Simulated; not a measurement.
Consider the ligand exchange at the Al–C bond: `N=[CH][AlH2]` + `OB1CC1` → `[AlH2][O]B1CC1` + `C=N`.

Isolated molecules relaxed with PBE0-D4/def2-TZVP; ΔE leaves out vibrations. CCSD(T)/CBS adds triple-zeta CCSD(T) − MP2 to the extrapolated MP2 energy (def2 sets, frozen cores). This one scheme is used for every species. DFT in def2-TZVPP. Each species was taken in one conformer, which may not be the lowest.

`N=[CH][AlH2]`:

Cartesian coordinates in Å:
```
N 0.411 -1.484 0.220
C -0.194 -0.546 -0.400
Al 0.043 1.262 0.368
H 0.261 -2.398 -0.219
H -0.794 -0.766 -1.300
H 0.902 1.421 1.685
H -0.629 2.511 -0.353
```

`OB1CC1`:

Cartesian coordinates in Å:
```
O -0.777 -0.517 1.803
B -0.237 -0.144 0.633
C -0.129 -0.284 -0.879
C 0.738 0.765 -0.086
H -1.426 -1.219 1.708
H 0.411 -1.112 -1.330
H -0.891 0.122 -1.538
H 1.807 0.577 -0.052
H 0.504 1.811 -0.259
```

`[AlH2][O]B1CC1`:

Cartesian coordinates in Å:
```
Al -0.587 -1.408 -2.326
O -0.231 -0.558 -0.916
B 0.048 0.113 0.189
C 1.087 0.771 1.090
C -0.440 0.780 1.470
H -0.574 -2.982 -2.238
H -0.904 -0.559 -3.616
H 1.525 1.732 0.835
H 1.737 0.174 1.726
H -0.725 0.191 2.338
H -0.936 1.747 1.446
```

`C=N`:

```xyz
5

C     0.243    0.195   -0.235
N    -0.816    0.087    0.440
H     1.013   -0.580   -0.322
H     0.427    1.122   -0.781
H    -0.866   -0.823    0.899
```

```csv
species,B2PLYP energy (Eh)
`N=[CH][AlH2]`,-337.48659
`OB1CC1`,-179.21951
`[AlH2][O]B1CC1`,-422.17919
`C=N`,-94.58848
```

Q: Work out ΔE.

A: ΔE = (-422.17919) + (-94.58848) − (-337.48659) − (-179.21951) = -0.06157 Eh = -38.6 kcal/mol. CCSD(T)/CBS gives -37.8 kcal/mol.

Largest T1 diagnostic among the species: 0.013.

From PBE to PBE0 (25 % exact exchange), in def2-TZVPP and without D4, ΔE moves by −1.0 kcal/mol. In def2-TZVPP, CCSD(T) changes the Hartree–Fock value by +3.8 kcal/mol (the triples alone add +0.6 kcal/mol) and MP2 changes it by +2.8 kcal/mol.

Wall times of runs on species here (5 to 11 atoms): PBE0-D4/def2-TZVPP single point (4 runs), 0.8 to 1.9 s each on 2 to 4 threads; PBE0-D4/def2-TZVP relaxation (4 runs), 7 to 22 s each on 2 to 4 threads; CCSD(T)/def2-TZVPP single point (4 runs), 2.5 to 79 s each on 2 to 4 threads; PBE0-D4/def2-TZVP vibrational analysis (3 runs), 11 to 42 s each on 2 threads. They ran on AMD EPYC 9B45 or Arm Neoverse V2 (where recorded). Some hosts were shared, so the times are rough. The program was a development build.
